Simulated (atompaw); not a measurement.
**Pseudopotential generation for Be (Z = 4): PAW (atompaw), LDA (PW92), scalar-relativistic.**

The input file (atompaw 4.2.0.5):

```
Be 4
LDA-PW scalarrelativistic loggrid 1500 logderivrange -2 5 176
2 2 0 0 0 0
2 1 0
0 0 0
c
v
v
1
3.00 2.20 2.10 1.75
y
0.4
n
y
0.25
n
custom polynom vanderbiltortho sinc
bessel
1.35
3.00
3.00
3.00
PWSCFOUT
UPFDX 0.0125d0 UPFXMIN -7.d0 UPFZMESH 4.d0
END
```

Command:

```bash
atompaw < Be.input > Be.log
```

Output (summary file):

```
[... start of the log left out ...]
   2  1      0.0000000E+00 -1.5434880E-01

 Total energy
   Total                    :      -28.89860262905014
   Valence                  :       -6.13858559484321

 PAW parameters:
       lmax =            1
         rc =    3.0104459872666647
        irc =         1041
   rc_shape =    2.2136824429326598
    rc_vloc =    2.1056071770381157
    rc_core =    1.7483479438950060
   Vloc: truncated form - Vps(r)=A.sin(qr)/r for r<rc
   Projector type: polynomial pseudization + Vanderbilt ortho.
   Sinc^2 compensation charge shape zeroed at   2.2137E+00

 Number of basis functions     4
 No.   n  nodes  l      Energy         Cp coeff         Occ
  1    2    1    0   -0.4116069E+00 -0.7926730E+01  0.2000000E+01
  2  999    2    0    0.4000000E+00 -0.1547128E-03  0.0000000E+00
  3    2    0    1   -0.1543488E+00  0.3161464E+04  0.0000000E+00
  4  999    1    1    0.2500000E+00  0.7048356E+02  0.0000000E+00

 Eigenvalues of overlap operator (in the basis of projectors):
    1       -2.98391410E-02
    2        1.09187328E-01
    3        1.36784235E+01
    4        1.57902440E+03

The overlap operator has at least one negative eigenvalue!
It might be not positive definite...
Program is stopping.
This probably means that your projectors are too similar
or that your PAW basis is incomplete.
Advice: try to change your input parameters (f.i. : reference energies).
```

The run stopped because the overlap operator built from these waves and projectors is not positive definite.

The run took about 0.38 s on one core of a shared server CPU.
